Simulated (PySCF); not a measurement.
A mixed set of molecules.

All values: PBE0/def2-SVPD (PySCF) at PBE0-D3(BJ)/def2-SVP geometries, gas phase, one conformer each. Core orbitals are frozen in the response; Δα² is half the sum of the squared differences of the principal polarisabilities. The calculation is non-relativistic, for germanium and arsenic too.

Question: Rank by HOMO–LUMO gap, highest first.
A. `CCN(CC)CC`
B. `C(C)CCC`
C. `[Cl][Cu]1<-[CH2]=[CH2]->1`
D. `CCCNCCC`
E. `CC(C)[C@H](C)CN`
F. `CCCCNCC`

Answer: B (9.73 eV), E (7.54 eV), D (7.15 eV), F (7.00 eV), A (6.61 eV), C (5.22 eV).

Question: Rank by vertical ionisation energy (ΔSCF), highest first.
A. `CCN(CC)CC`
B. `CC(C)[AsH][GeH3]`
C. `CCCNCCC`

Answer: B (8.79 eV), C (8.40 eV), A (7.73 eV).

Question: Rank by dipole moment, highest first.
A. `[CH3:1][CH2:2][CH2:3][NH:4][CH2:5][CH2:6][CH3:7]` with C1–C2–C3–N4 178°, C2–C3–N4–C5 180°, C3–N4–C5–C6 180°, N4–C5–C6–C7 -178°
B. `[CH3:1][CH2:2][N:3]([CH2:4][CH3:5])[CH2:6][CH3:7]` with C1–C2–N3–C4 69°, C2–N3–C4–C5 150°, C2–N3–C6–C7 -60°
C. `[CH2:1]=[CH:2][O:3][C:4](=[O:5])[CH2:6][C:7]([NH2:8])=[O:9]` with C1–C2–O3–C4 180°, C2–O3–C4–O5 1°, O3–C4–C6–C7 -140°, C4–C6–C7–N8 -35°, C6–C7–N8–H 178° and 11°
D. `[CH3:1][C:2]([CH3:3])([CH3:4])[CH2:5][CH2:6][NH2:7]` with C2–C5–C6–N7 180°, C5–C6–N7–H -58° and 58° (3,3-dimethylbutylamine)
E. `[CH3:1][CH2:2][CH2:3][CH2:4][CH3:5]` with C1–C2–C3–C4 180°, C2–C3–C4–C5 180°
F. Cu(C2H4)Cl (`[Cl][Cu]1<-[CH2]=[CH2]->1`)

Answer: F (6.45 D), C (3.04 D), D (1.37 D), A (0.77 D), B (0.51 D), E (0.09 D).

All values together:

| SMILES | formula | μ (D) | HOMO (eV) | LUMO (eV) | α (Å³) | Δα (Å³) | electrons | α per electron (Å³) | ΔSCF removal energy (eV) |
| --- | --- | --- | --- | --- | --- | --- | --- | --- | --- |
| [Cl][Cu]1<-[CH2]=[CH2]->1 | C2H4ClCu | 6.45 | -7.39 | -2.16 | 9.22 | 4.47 | 62 | 0.149 | – |
| CCN(CC)CC | C6H15N | 0.51 | -5.88 | 0.73 | 12.66 | 2.06 | 58 | 0.218 | 7.73 |
| CC(C)(C)CCN | C6H15N | 1.37 | -6.80 | 0.57 | 12.54 | 1.91 | 58 | 0.216 | – |
| CCCNCCC | C6H15N | 0.77 | -6.34 | 0.80 | 12.88 | 4.41 | 58 | 0.222 | 8.40 |
| CC(C)[C@H](C)CN | C6H15N | 1.32 | -6.83 | 0.71 | 12.47 | 1.37 | 58 | 0.215 | – |
| CC(C)[AsH][GeH3] | C3H11AsGe | 1.21 | -6.94 | -0.14 | 15.78 | 5.43 | 94 | 0.168 | 8.79 |
| CCCCNCC | C6H15N | 0.92 | -6.21 | 0.79 | 12.77 | 3.92 | 58 | 0.220 | – |
| CCCCC | C5H12 | 0.09 | -8.88 | 0.85 | 9.61 | 2.50 | 42 | 0.229 | – |
| C=COC(=O)CC(N)=O | C5H7NO3 | 3.04 | -7.65 | -1.08 | 12.23 | 7.50 | 68 | 0.180 | – |

Conformers: `[Cl][Cu]1<-[CH2]=[CH2]->1` (singlet state); `[CH3:1][CH2:2][N:3]([CH2:4][CH3:5])[CH2:6][CH3:7]` with C1–C2–N3–C4 69°, C2–N3–C4–C5 150°, C2–N3–C6–C7 -60°; `[CH3:1][C:2]([CH3:3])([CH3:4])[CH2:5][CH2:6][NH2:7]` with C2–C5–C6–N7 180°, C5–C6–N7–H -58° and 58°; `[CH3:1][CH2:2][CH2:3][NH:4][CH2:5][CH2:6][CH3:7]` with C1–C2–C3–N4 178°, C2–C3–N4–C5 180°, C3–N4–C5–C6 180°, N4–C5–C6–C7 -178°; `[CH3:1][CH:2]([CH3:3])[C@H:4]([CH3:5])[CH2:6][NH2:7]` with C1–C2–C4–C5 -71°, C2–C4–C6–N7 -57°, C4–C6–N7–H -70° and 172°; `[CH3:1][CH:2]([CH3:3])[AsH:4][GeH3:5]` with C1–C2–As4–Ge5 74°; `[CH3:1][CH2:2][CH2:3][CH2:4][NH:5][CH2:6][CH3:7]` with C1–C2–C3–C4 -178°, C2–C3–C4–N5 179°, C3–C4–N5–C6 68°, C4–N5–C6–C7 176°; `[CH3:1][CH2:2][CH2:3][CH2:4][CH3:5]` with C1–C2–C3–C4 180°, C2–C3–C4–C5 180°; `[CH2:1]=[CH:2][O:3][C:4](=[O:5])[CH2:6][C:7]([NH2:8])=[O:9]` with C1–C2–O3–C4 180°, C2–O3–C4–O5 1°, O3–C4–C6–C7 -140°, C4–C6–C7–N8 -35°, C6–C7–N8–H 178° and 11°.

A dash marks a removal energy that wasn't run or isn't settled.

Q: How closely does the mean polarisability follow the number of electrons in this set?

A: The correlation coefficient is 0.74; α per electron runs from 0.149 to 0.229 Å³.

Cost: 9 timed runs behind this (TDDFT PBE0/def2-SVPD; inputs of 8 to 22 atoms) took 13 s to 2.4 min of wall time each (median 95 s), on one thread (processor not recorded).
